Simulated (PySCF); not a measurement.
Compound: C₆H₉Cl₂N.
Structure used (PBE0-D3(BJ)/def2-SVP), in Å, numbered top down from 1:
```
atom  x, y, z in Å
C1    -1.1093   -1.2595   -0.1067
C2    -0.5349    0.1447    0.1279
C3    -1.4618    1.1913   -0.5097
C4    -0.4695    0.3947    1.5762
N5    -0.3937    0.5833    2.7160
C6     0.8823    0.3518   -0.4575
C7     2.0232   -0.4183    0.1805
Cl8    3.5741    0.3333   -0.2802
Cl9    2.0386   -2.1404   -0.2799
H10   -0.5376   -2.0338    0.4189
H11   -1.0876   -1.4896   -1.1825
H12   -2.1526   -1.2989    0.2372
H13   -2.4762    1.1177   -0.0930
H14   -1.5197    1.0150   -1.5945
H15   -1.0914    2.2126   -0.3414
H16    0.8635    0.1387   -1.5380
H17    1.1351    1.4171   -0.3430
H18    1.9769   -0.3866    1.2769
```

The closed-shell ground state was solved at several levels (PySCF, density fitting, gas phase, non-relativistic).

| level | basis functions | HOMO (eV) | LUMO (eV) | gap (eV) | dipole (D) |
| --- | --- | --- | --- | --- | --- |
| PBE/pcSseg-1 | 212 | -7.40 | -1.28 | 6.12 | 3.66 |
| PBE0/pcSseg-1 | 212 | -8.83 | -0.22 | 8.61 | 3.79 |

Question: What might B3LYP/def2-SVPD (266 basis functions) give for the same quantities?

Answer: HOMO -8.58 eV, LUMO -0.65 eV, gap 7.93 eV, dipole 3.80 D.

Question: Over all these levels, which gives the widest orbital gap and which the narrowest?

Answer: PBE0/pcSseg-1 (global hybrid, 25 % exact exchange) has the widest, 8.61 eV, and PBE/pcSseg-1 (GGA) the narrowest, 6.12 eV. The two share the basis. From the narrowest to the widest the HOMO moves by -1.43 eV and the LUMO by +1.06 eV.

Question: How far do the dipole and the HOMO energy spread over the levels?

Answer: The dipole runs from 3.66 to 3.80 D (mean 3.75 D) and the HOMO from -8.83 to -7.40 eV.

One conformer stands for the species.

Wall time of the runs with 18 atoms in the input: PBE0/pcSseg-1 NMR shielding, 72 s; PBE/pcSseg-1 NMR shielding, 85 s; TDDFT B3LYP/def2-SVPD, 14 min. They ran on one thread of Arm Neoverse N1. Each time covers all that its run computed. The hosts were shared with other jobs, which can slow a run.
